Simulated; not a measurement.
Results of a calculation; reference values are marked as such.
Question: Rg, 111 electrons, occupied as [Rn] 5f14 6d9 7s2 (a chosen configuration; the ground configuration is not known). Level of theory: Dirac Kohn-Sham, PBEsol, spin-unpolarised, spherical densities, finite nucleus; open shells fill j = l - 1/2 first; Fermi nuclear charge, rms radius 6.05 fm (estimated from 0.836 A^(1/3) + 0.57 fm) (a radial shooting solver on a logarithmic mesh with Libxc functionals). Some entries of the table are withheld. Estimate them.

| orbital | occ. | eigenvalue (eV) | <r^2> (bohr^2) |
|---|---|---|---|
| 1s1/2 | 2 | -186656.5 | (1) |
| 2s1/2 | 2 | -37745.18 | 0.002071 |
| 2p1/2 | 2 | -36787.73 | 0.001336 |
| 2p3/2 | 4 | -26494.32 | 0.002485 |
| 3s1/2 | 2 | -10077.94 | 0.01367 |
| 3p1/2 | 2 | -9603.348 | 0.01193 |
| 3p3/2 | 4 | -7121.073 | 0.01790 |
| 3d3/2 | 4 | -6368.577 | 0.01311 |
| 3d5/2 | 6 | -5939.184 | 0.01463 |
| 4s1/2 | 2 | -2855.663 | 0.06157 |
| 4p1/2 | 2 | -2622.877 | 0.05971 |
| 4p3/2 | 4 | -1918.674 | 0.08388 |
| 4d3/2 | 4 | -1554.070 | 0.07974 |
| 4d5/2 | 6 | -1439.156 | 0.08665 |
| 4f5/2 | 6 | -960.2011 | 0.07448 |
| 4f7/2 | 8 | -926.5337 | 0.07752 |
| 5s1/2 | 2 | -728.3412 | 0.2392 |
| 5p1/2 | 2 | -624.6523 | (2) |
| 5p3/2 | 4 | -424.5380 | (3) |
| 5d3/2 | 4 | -272.9716 | 0.3930 |
| 5d5/2 | 6 | -244.4896 | 0.4282 |
| 6s1/2 | 2 | -126.2895 | 1.014 |
| 6p1/2 | 2 | -89.6211 | 1.168 |
| 5f5/2 | 6 | -66.9397 | 0.6098 |
| 5f7/2 | 8 | -61.1106 | 0.6407 |
| 6p3/2 | 4 | -49.4579 | 1.790 |
| 6d3/2 | 4 | -9.1474 | (4) |
| 7s1/2 | 2 | -8.9248 | 7.284 |
| 6d5/2 | 5 | -6.3141 | (5) |
| 7p1/2 | 0 | -2.6202 | 13.67 |

Answer: 
(1) 1s1/2 <r^2> (bohr^2): 0.0001457
(2) 5p1/2 <r^2> (bohr^2): 0.2483
(3) 5p3/2 <r^2> (bohr^2): 0.3462
(4) 6d3/2 <r^2> (bohr^2): 3.516
(5) 6d5/2 <r^2> (bohr^2): 4.275

Timing: the run behind this needed 0.22 s on one thread of Arm Neoverse V2. The host was shared with other jobs, which can slow a run.
